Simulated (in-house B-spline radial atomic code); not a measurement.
# Ionising Bh⁷⁺ with different functionals

Computed with a B-spline radial code for spherical atoms: scalar-relativistic (spin-free X2C) Hamiltonian, Fermi nucleus of rms radius 5.97332 fm, spin-polarised at highest spin, spherical fractional occupations for the functionals, and exact exchange of hybrids averaged over the configuration. The ionisation energy is the difference of two self-consistent energies, [Rn] 5f14 → [Rn] 5f13, without Breit or QED terms; ε is the level of the shell that loses the electron (its least bound occupied spin orbital). There is no spin-orbit coupling in this Hamiltonian.

| method | rung | ΔSCF (eV) | -ε(5f) (eV) |
| --- | --- | --- | --- |
| PBE0 | global hybrid | 133.46 | 125.79 |
| B3LYP | global hybrid | 133.35 | 124.97 |
| TPSSh | global hybrid | 133.45 | 123.63 |
| BHandHLYP | global hybrid | 133.05 | 129.02 |
| r2SCAN0 | global hybrid | 133.92 | 126.30 |
| B97-1 | global hybrid | 133.37 | 125.11 |
| HSE06 | range-separated hybrid | 133.41 | 125.33 |
| wB97X | range-separated hybrid | 133.19 | 127.89 |
| CAM-B3LYP | range-separated hybrid | 133.25 | 126.93 |
| LC-wPBE | range-separated hybrid | 133.34 | 127.73 |

(1) Among the functionals, which spreads more, the ΔSCF values or the orbital energies?

(2) How do they compare with the NIST value?

Results:

(1) The orbital energies: ΔSCF values span about 0.87 eV and the orbital energies 5.39 eV; here energy differences depend much less on the functional than eigenvalues do.

(2) NIST lists 134 eV ± 2.1 (tabulated theory, ground level to ground level). Errors run from -0.95 to -0.08 eV; all lie within about twice that uncertainty, so the table can't rank the methods.

Cost: 10 timed runs behind this took 1.1 to 6.4 s of wall time each (median 1.4 s), on one thread (processor not recorded).
